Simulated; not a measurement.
Ac, configuration [Rn] 6d1 7s1.5 7d0.5 (fractional occupations, a model configuration).

Method: Dirac Kohn-Sham, PBEsol, spin-unpolarised, spherical densities, point nucleus; open shells fill j = l - 1/2 first; computed with a radial shooting solver on a logarithmic mesh with Libxc functionals.

Energy parts (hartree):
part                       energy
total                 -25779.5203
kinetic                31091.9231
electron-nucleus      -66109.1575
Hartree                 9681.6715
exchange-correlation    -443.9573

Orbitals (lengths in bohr, moments of r in powers of bohr; r(90%) holds 90 % of the orbital's charge):
| orbital | occ. | eigenvalue (hartree) | <r> | r(90%) | <r^2> |
|---|---|---|---|---|---|
| 1s1/2 | 2 | -3926.957 | 0.01432 | 0.0264 | 0.0002869 |
| 2s1/2 | 2 | -724.2083 | 0.05942 | 0.0938 | 0.004252 |
| 2p1/2 | 2 | -697.4715 | 0.04833 | 0.0815 | 0.002951 |
| 2p3/2 | 4 | -578.0458 | 0.05815 | 0.0945 | 0.004121 |
| 3s1/2 | 2 | -180.5859 | 0.1546 | 0.228 | 0.02750 |
| 3p1/2 | 2 | -168.4745 | 0.1455 | 0.220 | 0.02480 |
| 3p3/2 | 4 | -141.2058 | 0.1633 | 0.244 | 0.03098 |
| 3d3/2 | 4 | -121.8375 | 0.1411 | 0.219 | 0.02335 |
| 3d5/2 | 6 | -116.2134 | 0.1463 | 0.226 | 0.02501 |
| 4s1/2 | 2 | -44.88952 | 0.3375 | 0.484 | 0.1288 |
| 4p1/2 | 2 | -39.49844 | 0.3366 | 0.488 | 0.1291 |
| 4p3/2 | 4 | -32.50961 | 0.3725 | 0.539 | 0.1577 |
| 4d3/2 | 4 | -23.86750 | 0.3711 | 0.551 | 0.1588 |
| 4d5/2 | 6 | -22.57252 | 0.3820 | 0.566 | 0.1681 |
| 4f5/2 | 6 | -11.24406 | 0.3761 | 0.587 | 0.1666 |
| 4f7/2 | 8 | -10.91789 | 0.3817 | 0.595 | 0.1714 |
| 5s1/2 | 2 | -9.67249 | 0.7146 | 1.01 | 0.5711 |
| 5p1/2 | 2 | -7.64431 | 0.7478 | 1.07 | 0.6282 |
| 5p3/2 | 4 | -6.07299 | 0.8282 | 1.18 | 0.7702 |
| 5d3/2 | 4 | -3.12420 | 0.9451 | 1.38 | 1.016 |
| 5d5/2 | 6 | -2.89703 | 0.9748 | 1.43 | 1.081 |
| 6s1/2 | 2 | -1.54693 | 1.602 | 2.28 | 2.869 |
| 6p1/2 | 2 | -0.98543 | 1.808 | 2.61 | 3.678 |
| 6p3/2 | 4 | -0.73791 | 2.047 | 2.96 | 4.722 |
| 6d3/2 | 1 | -0.14740 | 3.280 | 5.06 | 12.61 |
| 6d5/2 | 0 | -0.13216 | 3.444 | 5.32 | 13.92 |
| 7s1/2 | 1.5 | -0.19449 | 4.169 | 6.01 | 19.50 |
| 7p1/2 | 0 | -0.09680 | 5.285 | 7.77 | 31.76 |
| 7p3/2 | 0 | -0.07349 | 6.085 | 9.06 | 42.46 |
| 7d3/2 | 0.5 | -0.01614 | 16.02 | 22.7 | 283.5 |
| 7d5/2 | 0 | -0.01585 | 16.24 | 22.9 | 290.8 |

The highest occupied level is 7d3/2 at -0.439 eV. The configuration is held as typed, so some empty levels lie below it. The density falls to 0.001 e/bohr^3 at r = 5.24 bohr.

Timing: the calculation behind this took 0.32 s of wall time on one thread of Intel Xeon Platinum 8488C. The host was shared, so the time is rough.
